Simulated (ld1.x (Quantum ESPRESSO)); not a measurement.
## Pseudopotential generation for polonium (Po): TM semilocal, PW91, scalar-relativistic.

Po (Z = 84), norm-conserving Troullier–Martins (semilocal form), made with ld1.x (Quantum ESPRESSO) 7.5 (PW91, scalar-relativistic). Core [Kr] 4d10 4f14 5s2, reference 5p6 5d10 6s1.75 6p4.25. Waves: 5p (bound): rc 1.45 bohr; 5d (bound): rc 1.05 bohr; 6s (bound): rc 1.50 bohr. Local part: the s channel. Core correction: none.

Occupied shells without a wave of their own: 6p. They enter only through the test configuration that unscreens the potential.

Poles of the logarithmic derivatives, all-electron (AE) and pseudo (PS). s: poles at no energy (AE) and 2.3 (PS) Ry. p: poles at -7.3 (AE) and -7.3 (PS) Ry. d: poles at -0.9 (AE) and -0.9 (PS) Ry. Test radius 1.65 bohr.

- Cutoffs needed: 100 Ry and 180 Ry (the cutoffs (Ry, on a coarse ladder) from which the occupation-weighted sum of valence levels, in a spherical-Bessel basis at the reference potential, stays within 10 and 1 mRy of its value at 400 Ry)
- Ghost test: no extra level below or beside the all-electron valence levels (p, d, s tested); the semilocal form is local in each channel, so this says nothing of the separable form that plane-wave codes build from it (spherical-Bessel basis up to 400 Ry, 20 bohr box)
- Largest excitation error: -8393 meV (all-electron minus pseudo) for 5p6 5d10 6s2 6p0, out of 7 test configurations

Timing: the calculation behind this needed 8.3 s of wall time on one thread (processor not recorded).
